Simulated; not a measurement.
The gradient vanishes at this geometry of GeH5Si (point group Cs).

```xyz
7

Si    -1.2977    -0.0001    -0.5541
Ge     0.9654    -0.0001     0.1779
H     -2.0535     1.2164    -0.1485
H     -2.0539    -1.2158    -0.1469
H      1.9282     0.0009    -1.0208
H      1.2559    -1.2533     1.0215
H      1.2555     1.2521     1.0232
```
Charge 0, spin multiplicity 2.

Problem. A frequency calculation with PBE0/def2-TZVP, unrestricted as run follows. What does it show?

Solution. First-order saddle, 117i cm⁻¹. Modes (cm⁻¹): 117i, 356, 384, 430, 543, 578 (the lowest ones). The lowest imaginary mode moves mainly H4, H3, H6, H7, H5. Stepping along it and relaxing lowers the energy by 0.60 kcal/mol: the bonds are kept (that point against this one: another conformation, H–Ge–Si–H torsions 57/63/177° against 3/117/123°), and the point group is then Cs (minimum). At the final point <S²> = 0.75.
